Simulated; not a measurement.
Isoelectronic series with 3 electrons, each ion in its NIST ground configuration. Method: non-relativistic Kohn-Sham, BLYP, spin-unpolarised, spherical densities, point nucleus; computed with a radial shooting solver on a logarithmic mesh with Libxc functionals. Total energies (hartree) and orbital eigenvalues (eV):

| ion | configuration | E (hartree) | 2s | 1s |
|---|---|---|---|---|
| Li | [He] 2s1 | -7.47498 | -2.7538 | -52.0610 |
| K16+ | [He] 2s1 | -386.89942 | -995.9049 | -4378.697 |
| Co24+ | [He] 2s1 | -792.60665 | -2145.703 | -9154.503 |
| Br32+ | [He] 2s1 | -1342.31390 | -3730.879 | -15671.84 |
| Tc40+ | [He] 2s1 | -2036.02127 | -5751.436 | -23930.70 |
| Sb48+ | [He] 2s1 | -2873.72874 | -8207.372 | -33931.09 |
| Pr56+ | [He] 2s1 | -3855.4363 | -11098.69 | -45673.01 |
| Ho64+ | [He] 2s1 | -4981.1439 | -14425.39 | -59156.46 |
| Re72+ | [He] 2s1 | -6250.8516 | -18187.47 | -74381.44 |
| Bi80+ | [He] 2s1 | -7664.5592 | -22384.93 | -91347.94 |
| Pa88+ | [He] 2s1 | -9222.2670 | -27017.77 | -110056.0 |
| Es96+ | [He] 2s1 | -10923.9747 | -32085.99 | -130505.5 |

Run times: 12 timed runs behind this took 0.03 s of wall time each, on one thread (processor not recorded).
